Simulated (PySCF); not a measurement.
## Partial charges of cyclo-(F2SnO)2

Species: cyclo-(F2SnO)2.
Cartesian coordinates in Å at the PBE0-D3(BJ)/def2-SVP level; atoms count from 1:
```
atom  x, y, z in Å
Sn1   -0.636   -0.499    1.198
F2    -1.575   -2.142    1.446
F3    -0.752    0.352    2.902
O4     1.177   -0.620    0.369
Sn5    0.671    0.480   -1.218
F6     0.783   -0.380   -2.918
F7     1.612    2.120   -1.476
O8    -1.141    0.604   -0.387
```

Density: PBE0/pcSseg-1 (def2-TZVP on Sn) (PySCF); schemes: Mulliken and ESP-fitted. Geometry: PBE0-D3(BJ)/def2-SVP, one conformer, isolated molecule. Atoms past krypton carry effective core potentials; spin–orbit coupling is left out.

For which atoms does the sign change between the 2 schemes (beyond +0.03 e in one, beyond −0.03 e in another)?

For none.

Do the Mulliken and ESP-fitted schemes agree on where the charge is lowest?

All schemes pick atoms of one kind: Mulliken O4 and O8 (-0.681); ESP-fitted O8 (-0.629).

Which atoms carry the highest charge in the Mulliken and ESP-fitted schemes?

All schemes pick atoms of one kind: Mulliken Sn1 and Sn5 (+1.524); ESP-fitted Sn1 (+1.334).

Tabulate the Mulliken and ESP-fitted charges.

In e:

| atom | environment | Mulliken | ESP-fitted |
| --- | --- | --- | --- |
| Sn1 | tin bonded to 2 F and 2 O | +1.524 | +1.334 |
| F2 | fluorine bonded to Sn | -0.421 | -0.352 |
| F3 | fluorine bonded to Sn | -0.421 | -0.353 |
| O4 | oxygen bonded to 2 Sn | -0.681 | -0.627 |
| Sn5 | tin bonded to 2 F and 2 O | +1.524 | +1.327 |
| F6 | fluorine bonded to Sn | -0.421 | -0.351 |
| F7 | fluorine bonded to Sn | -0.421 | -0.350 |
| O8 | oxygen bonded to 2 Sn | -0.681 | -0.629 |

Mean size of the charges over all atoms: Mulliken 0.762 e, ESP-fitted 0.665 e. Each set sums to the total charge, 0, to within 0.001 e. The Mulliken scheme counts on each atom the diagonal of the density matrix times the overlap matrix over that atom's basis functions. The ESP scheme fits charges at the nuclei, held to the total charge, to the electrostatic potential on points at 1.4 to 2.0 times the van der Waals radii.

Sum the charges by element.

```csv
element,atoms,Mulliken,ESP-fitted
Sn,2,+3.047,+2.661
F,4,-1.685,-1.405
O,2,-1.362,-1.256
```

How many electrons does the Mulliken scheme count on F2?

Z − q = 9 − (-0.421) = 9.421.

Timing: the PBE0/pcSseg-1 Sn:def2-TZVP NMR shielding run behind this (8 atoms in its input) took 41 s of wall time on one thread of Arm Neoverse V2, with a peak memory of 1.1 GiB. The host was shared, so the time is rough.
